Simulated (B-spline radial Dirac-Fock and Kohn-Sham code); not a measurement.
## Cf²⁺: non-radiative channels of the 3s vacancy

System: Cf²⁺ in the configuration [Rn] 5f10.

Calculated with a B-spline atomic structure program, using independent-particle rates on relativistic LDA orbitals of the hole state (multipoles up to L = 3, Coulomb Auger matrix elements, transition energies from Dirac-Fock). Kinetic energies are configuration averages from the vacuum level; the two-hole energies are estimated from single-hole states.

| transition | kinetic energy (eV) | width (meV) | share (%) |
| --- | --- | --- | --- |
| M1-M2O2 | 27.37 | 361 | 1.8 |
| M1-M2O3 | 112.3 | 405 | 2.0 |
| M1-M2O4 | 231.8 | 232 | 1.2 |
| M1-M2O5 | 244.8 | 294 | 1.5 |
| M1-M3N3 | 281.5 | 654 | 3.3 |
| M1-M4N1 | 389.8 | 549 | 2.7 |
| M1-M5N1 | 627.0 | 738 | 3.7 |
| M1-M3N5 | 641.2 | 527 | 2.6 |
| M1-M4N3 | 919.0 | 225 | 1.1 |
| M1-M3N6 | 1036.6 | 4300 | 21.4 |
| M1-M3N7 | 1054.1 | 5120 | 25.5 |
| M1-M5N3 | 1156.5 | 260 | 1.3 |
| M1-M3O1 | 1175.4 | 234 | 1.2 |
| M1-M3O2 | 1255.1 | 246 | 1.2 |
| M1-M4N5 | 1279.4 | 215 | 1.1 |
| M1-M5N4 | 1455.1 | 251 | 1.2 |
| M1-M5N5 | 1517.9 | 330 | 1.6 |
| M1-M3O6 | 1602.5 | 254 | 1.3 |
| M1-M3O7 | 1604.4 | 291 | 1.4 |
| M1-M4N6 | 1678.6 | 209 | 1.0 |
| M1-M4N7 | 1692.8 | 202 | 1.0 |
| M1-M5N6 | 1912.9 | 260 | 1.3 |
| M1-M5N7 | 1931.5 | 375 | 1.9 |
| M1-N1N5 | 3954.6 | 211 | 1.0 |

Coster-Kronig rates are the weakest part of this model and often come out 1.5 to 2.5 times too large. The listed channels hold 83 % of the non-radiative rate. Summed by principal shells, of 20.1 eV in all: MMN 73.1 %, MMO 16.2 %, MNN 6.6 %, MNO 2.0 %, MMP 1.7 %.
